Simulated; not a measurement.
Spin polarisation of the 7p3 shell in Mc. Start: [Rn] 5f14 6d10 7s2 7p(up 1.5, down 1.5); electrons of 7p are moved from spin down to spin up, other shells keep equal spins. All-electron calculation, non-relativistic Kohn-Sham, r2SCAN, spin-polarised, spherical densities, point nucleus; meta-GGA in the generalised Kohn-Sham scheme. Program: a radial shooting solver on a logarithmic mesh with Libxc functionals.

moment (Bohr magnetons) = 0: E - E(0) (eV) 0.000; e(7p up) (eV) -4.657; e(7p down) (eV) -4.657; 7s down minus up (eV) 0.000; 6d down minus up (eV) 0.000; 6p down minus up (eV) 0.000
moment (Bohr magnetons) = 0.75: E - E(0) (eV) -0.100; e(7p up) (eV) -4.902; e(7p down) (eV) -4.366; 7s down minus up (eV) 0.543; 6d down minus up (eV) 0.049; 6p down minus up (eV) 0.022
moment (Bohr magnetons) = 1.5: E - E(0) (eV) -0.403; e(7p up) (eV) -5.106; e(7p down) (eV) -4.019; 7s down minus up (eV) 1.093; 6d down minus up (eV) 0.097; 6p down minus up (eV) 0.044
moment (Bohr magnetons) = 2.25: E - E(0) (eV) -0.920; e(7p up) (eV) -5.273; e(7p down) (eV) -3.597; 7s down minus up (eV) 1.650; 6d down minus up (eV) 0.146; 6p down minus up (eV) 0.066
moment (Bohr magnetons) = 3: E - E(0) (eV) -1.677; e(7p up) (eV) -5.401; e(7p down) (eV) -2.948; 7s down minus up (eV) 2.195; 6d down minus up (eV) 0.197; 6p down minus up (eV) 0.088

At moment 3 the spin-polarisation energy is -1.677 eV and the 7p exchange splitting 2.453 eV, that is 0.818 eV per Bohr magneton; E = -I m^2/4 would give I = 0.745 eV.

Time and hardware: 5 timed runs behind this took 0.23 s of wall time each, on one thread (processor not recorded).
